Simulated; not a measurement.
The numbers below are computed, except where a source is named.
Ionisation of neutral actinium, [Rn] 6d1 7s2, to Ac+, [Rn] 7s2, under several functionals. Scalar-relativistic Kohn-Sham, spin-polarised, spherical densities, finite nucleus; open shells are filled with parallel spins first (spin-orbit coupling, left out, can overturn this in heavy ions); a radial shooting solver on a logarithmic mesh with Libxc functionals.

[
 {"functional": "exchange-only r2SCAN", "E(Ac) (hartree)": "-25689.0167", "Exc (hartree)": "-439.5840", "IE (eV)": "4.271", "-e(HOMO) (eV)": "1.712", "<r> HOMO (bohr)": "3.605", "IE error (eV)": "-1.109"},
 {"functional": "revPBE", "E(Ac) (hartree)": "-25691.9548", "Exc (hartree)": "-445.1195", "IE (eV)": "5.203", "-e(HOMO) (eV)": "2.423", "<r> HOMO (bohr)": "3.521", "IE error (eV)": "-0.177"},
 {"functional": "SOGGA", "E(Ac) (hartree)": "-25684.3592", "Exc (hartree)": "-437.5499", "IE (eV)": "5.191", "-e(HOMO) (eV)": "2.402", "<r> HOMO (bohr)": "3.515", "IE error (eV)": "-0.189"},
 {"functional": "LDA (Slater exchange, Perdew-Wang correlation)", "E(Ac) (hartree)": "-25678.4627", "Exc (hartree)": "-431.7130", "IE (eV)": "5.369", "-e(HOMO) (eV)": "2.536", "<r> HOMO (bohr)": "3.507", "IE error (eV)": "-0.011"},
 {"functional": "PBEsol", "E(Ac) (hartree)": "-25685.0599", "Exc (hartree)": "-438.2547", "IE (eV)": "5.268", "-e(HOMO) (eV)": "2.467", "<r> HOMO (bohr)": "3.511", "IE error (eV)": "-0.112"},
 {"functional": "OLYP", "E(Ac) (hartree)": "-25699.9505", "Exc (hartree)": "-453.3882", "IE (eV)": "5.024", "-e(HOMO) (eV)": "2.251", "<r> HOMO (bohr)": "3.485", "IE error (eV)": "-0.356"},
 {"functional": "Wu-Cohen GGA", "E(Ac) (hartree)": "-25689.9365", "Exc (hartree)": "-443.0950", "IE (eV)": "5.270", "-e(HOMO) (eV)": "2.461", "<r> HOMO (bohr)": "3.510", "IE error (eV)": "-0.110"},
 {"functional": "BLYP", "E(Ac) (hartree)": "-25692.6760", "Exc (hartree)": "-445.8048", "IE (eV)": "5.033", "-e(HOMO) (eV)": "2.213", "<r> HOMO (bohr)": "3.543", "IE error (eV)": "-0.348"},
 {"functional": "TASK exchange with Perdew-Wang LDA correlation", "E(Ac) (hartree)": "-25692.2557", "Exc (hartree)": "-441.7267", "IE (eV)": "4.763", "-e(HOMO) (eV)": "2.195", "<r> HOMO (bohr)": "3.449", "IE error (eV)": "-0.618"},
 {"functional": "BP86", "E(Ac) (hartree)": "-25694.1186", "Exc (hartree)": "-447.2617", "IE (eV)": "5.367", "-e(HOMO) (eV)": "2.556", "<r> HOMO (bohr)": "3.512", "IE error (eV)": "-0.013"},
 {"functional": "HCTH/407", "E(Ac) (hartree)": "-25705.1164", "Exc (hartree)": "-458.7461", "IE (eV)": "5.358", "-e(HOMO) (eV)": "2.594", "<r> HOMO (bohr)": "3.477", "IE error (eV)": "-0.022"}
]

NIST Atomic Spectra Database: 5.380 eV (measured). Closest: LDA (Slater exchange, Perdew-Wang correlation). The Delta-SCF values span 1.10 eV, the total energies 26.65 hartree. The highest occupied level is 6d. Open shells are spherical and high-spin; term and fine-structure splittings are not resolved. Spin-orbit splitting is averaged out at the scalar-relativistic level.

Timing: 22 timed runs behind this took 0.36 to 0.49 s of wall time each (median 0.41 s), on one thread (processor not recorded).
